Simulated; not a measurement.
Input (RI-MP2/cc-pVTZ):
A basis named .json is the Basis Set Exchange file of that set.

Input:
```yaml
crystal:
  periodic: [false, false, false]
  atoms:
    - {symbol: Ge, position_ang: [-0.31566085, -0.13861252, -0.25058691]}
    - {symbol: O, position_ang: [1.13937697, 0.38824038, 0.88037767]}
    - {symbol: H, position_ang: [0.98613152, 1.32967773, 0.97575993]}
basis:
  gaussian:
    orbitals: cc-pVTZ
    fitting: {mean_field: def2-universal-jkfit, correlation: cc-pVTZ-RIFIT.json}
total_charge: -1
magnetization: {spin_polarized: false}
correlation: {method: mp2, electrons: outside_noble_gas}
```

Output:

```
Functional definition: HF
integrals: 0.02 GiB planned
361 factors; integrals over basis functions are off by at most 8.8e-1 eV
277 factors; integrals over basis functions are off by at most 1.3e2 eV
mean field: 0.17 GiB planned
mean field evaluation 1: about -58525.8090 eV, gradient 2.0e1 eV
mean field evaluation 2: about -58526.6808 eV, gradient 1.5e1 eV
mean field evaluation 4: about -58527.0304 eV, gradient 8.1e-1 eV
mean field evaluation 8: about -58525.9314 eV, gradient 9.7e0 eV
mean field evaluation 16: about -58527.0296 eV, gradient 1.5e-1 eV
mean field -58527.03454207 eV, -2150.8288483723 hartree, gradient 1.1e-6 eV, S^2 0.000000; 6 other end points of the search recorded, 0 dependent functions left out; unrestricted orbitals would lower it
mean field evaluation 32: about -58527.1405 eV, gradient 1.1e1 eV
15 core orbitals not correlated
reference -58527.03454207 eV, -2150.8288483723 hartree; 6, 6 occupied and 66, 66 virtual orbitals, 277 factors
second order -9.45692558 eV of doubles, -0.00000000 eV of singles
Total energy: -58536.49146765 eV, -2151.1763839773 hartree
```
